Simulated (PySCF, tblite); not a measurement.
C4H7BrN2Si.
SMILES with atom numbers: `[NH2:1][SiH2:2][n:3]1[cH:4][cH:5][cH:6][c:7]1[Br:8]` (hydrogens: H9, H10 on N1; H11, H12 on Si2; H13 on C4; H14 on C5; H15 on C6)

Geometry (GFN2-xTB, Å), atoms numbered from 1 in this order:
```
atom  x, y, z in Å
N1    -2.3121    0.8937    0.6380
Si2   -1.6124   -0.5707    0.0792
N3     0.1010   -0.1892   -0.0275
C4     0.7478    0.9884    0.2291
C5     2.0869    0.8362    0.0233
C6     2.2986   -0.5023   -0.3806
C7     1.0634   -1.0795   -0.3941
Br8    0.6002   -2.8463   -0.8164
H9    -2.1509    1.7491    0.1309
H10   -3.2683    0.8579    0.9466
H11   -2.0146   -1.0306   -1.2540
H12   -1.8114   -1.5578    1.1335
H13    0.1956    1.8457    0.5543
H14    2.8427    1.5867    0.1440
H15    3.2292   -0.9733   -0.6253
```

Jobs on this species (15 atoms, 94 electrons) with PySCF (density fitting) and tblite. Hardware of each: one thread of an Arm Neoverse V1, no GPU, on a shared host. Other jobs ran on the host; a repeat could differ by tens of per cent or more.

```
level and settings                                                                                                work  basis functions  SCF cycles  wall time
    PBE0/def2-SVPD                                   8 singlets by full TDDFT, 3 Tamm–Dancoff triplets, polarisability              241           ?          ?
          GFN2-xTB                                                                       Hessian by finite differences                –           –          –
          GFN2-xTB                                                                                   L-BFGS relaxation                –           –          –
     PBE0/pcSseg-1  shieldings, ring-centre shieldings, charges and field gradients, density and orbital grids written              202           ?          ?
```

Problem. Fill in the missing figures.

Solution. 
- PBE0/def2-SVPD; 8 singlets by full TDDFT, 3 Tamm–Dancoff triplets, polarisability: 70 s, 12 SCF cycles
- PBE0/pcSseg-1; shieldings, ring-centre shieldings, charges and field gradients, density and orbital grids written: 50 s, 12 SCF cycles
